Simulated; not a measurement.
`F[C](F)(F)[Ge]([Cl])([Cl])[Cl]` + `C=C(F)S` → `[SH][Ge]([Cl])([Cl])[Cl]` + `C=C(F)C(F)(F)F` at 400 K and 1 bar (formal exchange of groups at a Ge–C bond).

Computed with an electronic-structure code on PBE0-D4/def2-TZVP structures; ΔE is electronic, products minus reactants. CCSD(T)/CBS adds triple-zeta CCSD(T) − MP2 to the extrapolated MP2 energy (def2 sets, frozen cores). For Ge outer-core shells are correlated without core-valence functions, which leaves a few kJ/mol of doubt a bond. Scalar relativity is left out up to krypton. One conformer a species, not always the lowest.

```tsv
species	CCSD(T)/CBS energy (Eh)	H − E (kJ/mol)	S (J/(mol·K))
`F[C](F)(F)[Ge]([Cl])([Cl])[Cl]`	-3792.99499	91.9	467.4
`C=C(F)S`	-575.43615	137.6	316.4
`[SH][Ge]([Cl])([Cl])[Cl]`	-3853.97733	71.0	417.4
`C=C(F)C(F)(F)F`	-514.49778	160.9	366.9
```

H − E and S are ideal-gas, rigid-rotor, harmonic terms from PBE0-D4/def2-TZVP, for one conformer and one mirror image of each species. 1 Eh = 2625.50 kJ/mol, R = 8.31446 J/(mol·K).

Q: By hand: ΔE, ΔH, ΔS and ΔG.

A: ΔE = (-3853.97733) + (-514.49778) − (-3792.99499) − (-575.43615) = -0.04397 Eh = -115.4 kJ/mol. Δ(H − E) = 71.0 + 160.9 − 91.9 − 137.6 = 2.4, so ΔH = -113.0 kJ/mol. ΔS = 417.4 + 366.9 − 467.4 − 316.4 = 0.5 J/(mol·K). ΔG = -113.0 − 400 × (0.5)/1000 = -113.2 kJ/mol.

Q: By hand: the equilibrium constant, and the temperature at which ΔG would vanish if ΔH and ΔS stayed fixed.

A: log₁₀ K = −ΔG/(RT ln 10) = 14.8. ΔH and −TΔS have one sign here, so there is no such temperature. One of them is within its doubt of zero, so this could turn.

The number of gas molecules stays the same, so ΔS is small and ΔH decides. A doubt of 5 kJ/mol in ΔE shifts log₁₀ K by 0.7 here. Other conformers and mirror images would add mixing entropy, several J/(mol·K) or more a flexible species. Modes under 60 cm⁻¹, often nearly free rotors, make the harmonic entropy too high. These are equilibria of isolated gas molecules and say nothing of rates. Largest T1 diagnostic: 0.012 (customary marks: 0.02 for closed shells, 0.045 for open ones).

Wall times of runs on species here (6 to 9 atoms): PBE0-D4/def2-TZVP relaxation (4 runs), 20 to 32 s each on 2 to 4 threads, plus one NVIDIA H100 GPU for one of the runs; PBE0-D4/def2-TZVP vibrational analysis (4 runs), 66 s to 2.1 min each on 2 to 4 threads, plus one NVIDIA H100 GPU for one of the runs. They ran on various AMD EPYC and Arm Neoverse processors (where recorded). Some hosts and some GPUs were shared, so the times are rough. The program was a development build.
